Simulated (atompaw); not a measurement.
## Scattering properties, PAW (atompaw) potential for neptunium

```json
{
  "Element": "neptunium",
  "Generator": "atompaw 4.2.0.5",
  "Type": "PAW",
  "Functional": "PBE",
  "Relativity": "scalar-relativistic",
  "Frozen core": "[Xe] 4f14 5d10",
  "Valence charge": "15",
  "Reference configuration": "5f4 6s2 6p6 6d1.5 7s1.5 7p0",
  "Partial waves": "6s (bound): rc 1.85 bohr; 7s (bound): rc 3.00 bohr; 6p (bound): rc 3.00 bohr; 7p (bound, empty): rc 3.00 bohr; 6d (bound): rc 3.00 bohr; 6d channel at 1.3 Ry: rc 2.90 bohr; 5f (bound): rc 3.00 bohr; 5f channel at 1.65 Ry: rc 1.65 bohr",
  "Local potential": "ultrasoft scheme with l = 4 at 1 Ry, radius 2.25 bohr",
  "Core correction": "smooth core density matched at 2.70 bohr",
  "Augmentation charge": "sinc compensation charge, radius 2.60 bohr; PAW radius 3.00 bohr; waves and projectors: custom polynom2 7 10 vanderbiltortho"
}
```

The phase is arctan(r·u′/u) with u = r·R(r), unwrapped; energies in Ry, scanned from -6 to 5 Ry. A pole is an energy at which the radial function vanishes at the test radius. The pseudo phase is shifted by a multiple of π to meet the all-electron one at the reference energy, and phase errors are pseudo minus all-electron; the curves can meet again beyond the range given. Levels narrower than the energy grid can be missing from the lists of poles.

Q: For each channel, where are the poles, and over which energies does the pseudopotential scatter like the atom?

A:

```
channel  radius (bohr)  reference energy (Ry)  poles, all-electron      poles, pseudo  unbroken range about the reference energy with phases within 0.05 rad  phase error 1 Ry above the reference energy (rad)
      s           3.02                  -0.30          -3.59, 2.37  -3.59, 0.99, 3.83                                                              below 0.1                                             -0.137
      p           3.02                  -0.08          -1.52, 4.16        -1.52, 2.59                                                              below 0.9                                             -0.041
      d           3.02                  -0.15                 0.86               0.86                                                              below 3.3                                             +0.000
      f           3.02                  -0.28          -0.18, 3.88        -0.18, 4.43                                                              below 4.2                                             +0.009
```

Phases in the s channel:

```
E (Ry)  all-electron  pseudo
 -6.00         1.420   1.418
 -5.76         1.416   1.413
 -5.52         1.411   1.408
 -5.28         1.406   1.403
 -5.04         1.399   1.397
 -4.80         1.392   1.389
 -4.56         1.383   1.379
 -4.32         1.369   1.365
 -4.08         1.347   1.342
 -3.84         1.271   1.265
 -3.60        -1.550  -1.551
 -3.36        -1.717  -1.720
 -3.12        -1.750  -1.754
 -2.88        -1.771  -1.776
 -2.64        -1.789  -1.794
 -2.40        -1.807  -1.813
 -2.16        -1.827  -1.834
 -1.92        -1.851  -1.858
 -1.68        -1.881  -1.888
 -1.44        -1.918  -1.925
 -1.20        -1.968  -1.976
 -0.96        -2.040  -2.047
 -0.72        -2.150  -2.155
 -0.48        -2.336  -2.338
 -0.24        -2.682  -2.683
  0.00        -3.267  -3.292
  0.24        -3.844  -3.917
  0.48        -4.181  -4.287
  0.72        -4.364  -4.506
  0.96        -4.473  -4.686
  1.20        -4.545  -4.958
  1.44        -4.596  -6.137
  1.68        -4.635  -7.320
  1.92        -4.666  -7.554
  2.16        -4.692  -7.651
  2.40        -4.715  -7.708
  2.64        -4.736  -7.747
  2.88        -4.755  -7.777
  3.12        -4.774  -7.800
  3.36        -4.793  -7.821
  3.60        -4.812  -7.839
  3.84        -4.834  -7.855
  4.08        -4.858  -7.870
  4.32        -4.886  -7.885
  4.56        -4.922  -7.900
  4.80        -4.967  -7.916
```

The atompaw run behind this needed 14 s of wall time on one thread (processor not recorded).
